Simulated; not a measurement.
Calculated with an electronic-structure code (gas phase, PBE0-D4/def2-TZVP geometries, no zero-point term in ΔE). CBS: MP2 limit from def2 TZ/QZ plus the TZ coupled-cluster correction, frozen cores. DFT in def2-TZVPP. B3LYP here is the variant with VWN-RPA as its local correlation; programs differ in this. For Br outer-core shells are correlated without core-valence functions, which leaves a few kJ/mol of doubt a bond. Scalar relativity is left out up to krypton. Each species was taken in one conformer, which may not be the lowest.

`BOC[SiH3]` + `[Br][Al]1[NH][SiH2]1` → `BOC[SiH2]Br` + `[NH]1[AlH][SiH2]1`  (redistribution)

Question: Is it downhill or uphill in electronic energy at CCSD(T)/CBS, and by how much? (Best estimate.)

Answer: the program gave: Uphill: ΔE = +63.0 kJ/mol.

Question: What do these levels give: B3LYP-D4, r2SCAN, PBE0, SCS-MP2/def2-TZVPP, CCSD/def2-TZVPP, SCS-MP2/def2-QZVPP? (Estimate.)

Answer: the program gave: B3LYP-D4 63.4, r2SCAN 66.0, PBE0 64.9, SCS-MP2/def2-TZVPP 67.9, CCSD/def2-TZVPP 67.9, SCS-MP2/def2-QZVPP 65.4 kJ/mol.

Largest T1 diagnostic among the species: 0.015.

The D4 term adds −5.6 kJ/mol with B3LYP and −2.9 kJ/mol with PBE0; it sums over pairs of atoms, weighted by their polarisabilities, and B3LYP, whose exchange is more repulsive, gets the larger term. In def2-TZVPP, CCSD(T) changes the Hartree–Fock value by −4.1 kJ/mol (the triples alone add −0.3 kJ/mol) and MP2 changes it by −4.5 kJ/mol.

Wall-clock times of runs on species here (7 to 11 atoms): PBE0-D4/def2-TZVPP single point (4 runs), 1.4 to 5 s each on 2 to 4 threads; PBE0-D4/def2-TZVP vibrational analysis (3 runs), 59 s to 2.8 min each on 2 threads. They ran on AMD EPYC 9R45 or Arm Neoverse V1. The hosts were shared with other jobs. The program was a development build.
